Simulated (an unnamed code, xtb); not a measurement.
**C3H2N2O2S: 5 structures ranked**

5 gas-phase structures of C3H2N2O2S, from a drawn sample of its isomers (lower ones may exist). Each was relaxed with GFN2-xTB:

A. `O=COc1ncns1`, a singlet
B. `O=COc1cnsn1`, a singlet
C. `O=C(O)c1ncsn1`, a singlet
D. `O=C(O)c1ncns1`, a singlet
E. `O=COc1ncsn1`, a singlet

**Question.** Which do you expect lowest at r2SCAN-D4/def2-SVP, and how would the others follow?

**Answer.** Calculated order at r2SCAN-D4/def2-SVP: D (0.0), C (11.6), A (54.7), E (63.0), B (85.0) kJ/mol.

Energies above the lowest of each column, in kJ/mol; the last columns are at PBE0-D3(BJ)/def2-SVP geometries and were run for some of them only (a dash: not run or not comparable):

```json
{"structure": "D", "GFN2-xTB": "0.0", "HF/STO-3G": "2.2", "r2SCAN-D4/def2-SVP": "0.0", "PBE0-D3(BJ)/def2-SVP": "0.0", "CCSD(T)/def2-SVP + ΔMP2/def2-TZVPP": "0.0"}
{"structure": "C", "GFN2-xTB": "8.8", "HF/STO-3G": "0.0", "r2SCAN-D4/def2-SVP": "11.6", "PBE0-D3(BJ)/def2-SVP": "10.1", "CCSD(T)/def2-SVP + ΔMP2/def2-TZVPP": "8.9"}
{"structure": "A", "GFN2-xTB": "1.9", "HF/STO-3G": "9.3", "r2SCAN-D4/def2-SVP": "54.7", "PBE0-D3(BJ)/def2-SVP": "49.9", "CCSD(T)/def2-SVP + ΔMP2/def2-TZVPP": "52.5"}
{"structure": "E", "GFN2-xTB": "12.0", "HF/STO-3G": "2.8", "r2SCAN-D4/def2-SVP": "63.0", "PBE0-D3(BJ)/def2-SVP": "57.5", "CCSD(T)/def2-SVP + ΔMP2/def2-TZVPP": "–"}
{"structure": "B", "GFN2-xTB": "26.3", "HF/STO-3G": "36.8", "r2SCAN-D4/def2-SVP": "85.0", "PBE0-D3(BJ)/def2-SVP": "–", "CCSD(T)/def2-SVP + ΔMP2/def2-TZVPP": "–"}
```

CCSD(T)/def2-SVP + ΔMP2/def2-TZVPP puts D lowest of those it was run on; HF/STO-3G picks C. Flexible structures stand in one conformer each, not always the lowest. Frequencies (GFN2-xTB) were run for A, C, D alone. ΔMP2 is the change of the MP2 energy from the smaller to the larger basis.

Over these structures GFN2-xTB departs from r2SCAN-D4/def2-SVP by 25.3 kJ/mol on average once a common shift is removed. The r2SCAN-D4/def2-SVP energy: about 2.6 s on a shared host (unnamed code).

Hardware for the timed runs behind this: 2 threads of Intel Xeon at 2.7 GHz. The machines were shared with other jobs. The unnamed code was a development build.
